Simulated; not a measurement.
Valence configurations of Ds (all share [Rn]). All-electron calculation, Dirac Kohn-Sham, PBE, spin-unpolarised, spherical densities, finite nucleus; open shells fill j = l - 1/2 first; Fermi nuclear charge, rms radius 6.05 fm (estimated from 0.836 A^(1/3) + 0.57 fm). Program: a radial shooting solver on a logarithmic mesh with Libxc functionals. Energies are relative to 5f14 6d9 7s1; eigenvalues in eV.

| valence | E (eV) | e(5f5/2) | e(5f7/2) | e(6d3/2) | e(6d5/2) | e(7p1/2) |
|---|---|---|---|---|---|---|
| 5f14 6d8 7s2 | -3.018 | -59.100 | -53.743 | -8.069 | -5.579 | - |
| 5f14 6d8.5 7s1.5 | -1.548 | -58.398 | -53.042 | -7.627 | -5.184 | - |
| 5f14 6d9 7s1 | 0.000 | -57.734 | -52.378 | -7.208 | -4.812 | - |
| 5f14 6d8.5 7s1 7p0.5 | 1.375 | -59.049 | -53.693 | -8.212 | -5.743 | -2.759 |
| 5f14 6d7 7s1 7p2 | 6.935 | -63.077 | -57.717 | -11.161 | -8.474 | -4.036 |
| 5f13.5 6d9.5 7s1 | 24.434 | -60.774 | -55.348 | -7.695 | -5.175 | - |
| 5f13 6d9 7s2 | 47.770 | -65.333 | -59.835 | -9.159 | -6.415 | - |
| 5f13 6d10 7s1 | 50.175 | -63.827 | -58.330 | -8.183 | -5.538 | - |
| 5f12.5 6d9.5 7s2 | 75.140 | -68.465 | -62.895 | -9.702 | -6.833 | - |
| 5f12 6d9 7s1 7p2 | 115.93 | -75.880 | -70.236 | -13.645 | -10.459 | -4.162 |

A standard periodic table (an extrapolation for this element) lists [Rn] 5f14 6d9 7s1 as the ground configuration; this level of theory puts 5f14 6d8 7s2 lower, by 3.018 eV. The energies are those of spherical spin-averaged densities, not of single terms.

Cost: 10 timed runs behind this took 0.23 to 0.29 s of wall time each (median 0.25 s), on one thread (processor not recorded).
